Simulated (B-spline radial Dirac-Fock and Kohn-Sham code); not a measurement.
**What relativity does to the binding energies of Lr⁷⁰⁺**

System: lawrencium as Lr⁷⁰⁺, [Ar] 3d10 4s2 4p3.

Both columns are ΔSCF binding energies of the configuration average from an atomic code on a B-spline grid: non-relativistic Hartree-Fock with a point nucleus, and Dirac-Fock with a finite nucleus and the Coulomb interaction alone, averaged over the two j levels with weights 2j+1.

```
shell  Hartree-Fock (eV)  Dirac-Fock (eV)  shift (eV)  shift (%)
   1s           132318.4         158827.8   +26509.40     +20.03
   2s            27364.1          34950.0    +7585.83     +27.72
   3s            10298.5          12426.9    +2128.44     +20.67
   3d             9409.7           9465.6      +55.96      +0.59
   4s             5248.4           6039.8     +791.39     +15.08
   4p             5106.3           5457.2     +350.83      +6.87
```

Relativity binds 1s, 2s, 3s, 3d, 4s, 4p more strongly, among those listed most of all 2s in relative terms.

Values without a named source are computed, but for edge energies of neutral atoms, which are taken from tables.
